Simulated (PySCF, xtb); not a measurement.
1,4-dioxane (C4H8O2), SMILES C1COCCO1, in its twist-boat conformer (D2, no centre of inversion) at both levels below. This is not the chair, the lower conformer that the real molecule takes.

Harmonic wavenumbers (cm⁻¹) from GFN2-xTB (xtb 6.7.1) at its own minimum, in rising order: 129, 251, 289, 470, 485, 602, 870, 871, 918, 931, 1028, 1060, 1072, 1098, 1101, 1136, 1191, 1205, 1221, 1249, 1302, 1309, 1335, 1337, 1467, 1473, 1486, 1489, 2861, 2869, 2876, 2888, 2969, 2970, 2972, 2976.

Problem. What does PBE0-D3(BJ)/def2-SVP (PySCF) give at its own minimum? (Estimate from the structure and the level; the computed values follow.)

Solution. 100, 296, 299, 471, 511, 596, 871, 882, 908, 928, 1057, 1086, 1114, 1142, 1203, 1226, 1257, 1279, 1294, 1313, 1354, 1402, 1409, 1439, 1481, 1486, 1494, 1504, 2996, 3013, 3014, 3018, 3107, 3109, 3110, 3111. Paired by order, the mean absolute difference is 62 cm⁻¹ and the zero-point energies are 74.0 and 77.0 kcal/mol.
